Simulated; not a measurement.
Q: Species: neutral curium. Configuration: [Rn] 5f8 7s2 (not the ground configuration). Calculated with a radial shooting solver on a logarithmic mesh with Libxc functionals: scalar-relativistic Kohn-Sham, LDA (Slater exchange, Perdew-Wang correlation), spin-polarised, spherical densities, point nucleus; open shells are filled with parallel spins first (spin-orbit coupling, left out, can overturn this in heavy ions). Some entries of the table are withheld. Estimate them.

orbital,occ.,eigenvalue (hartree),r(max) (bohr)
1s down,1,-4736.481,0.007493
1s up,1,-4736.481,0.007493
2s up,1,-900.2886,0.04514
2s down,1,-900.2873,0.04514
2p up,3,-735.5328,0.03910
2p down,3,-735.5315,0.03910
3s up,1,-230.3551,0.1282
3s down,1,-230.3313,0.1282
3p up,3,-185.1338,0.1321
3p down,3,-185.1090,0.1321
3d up,5,-148.6419,0.1082
3d down,5,-148.6218,0.1082
4s up,1,-60.08022,0.2847
4s down,1,-60.06247,0.2847
4p up,3,-45.34660,0.3067
4p down,3,-45.33016,0.3067
4d up,5,-31.48288,0.3093
4d down,5,-31.46480,0.3093
4f up,7,-17.10303,0.2660
4f down,7,-17.07779,0.2661
5s up,1,-13.59821,0.5847
5s down,1,-13.51997,0.5840
5p up,3,-8.94257,0.6527
5p down,3,-8.84449,0.6516
5d up,5,-4.31366,0.7327
5d down,5,-4.19862,0.7308
6s up,1,-1.98506,1.234
6s down,1,-1.87597,1.237
6p up,3,-0.89459,1.493
6p down,3,-0.81407,1.507
5f up,7,-0.15911,0.9275
7s up,1,(1),3.298
7s down,1,(2),3.412
5f down,1,-0.05026,0.9276

A: 
(1) 7s up eigenvalue (hartree): -0.15603
(2) 7s down eigenvalue (hartree): -0.14362

Time and hardware: the calculation behind this took 0.43 s (wall time) on one thread (processor not recorded).
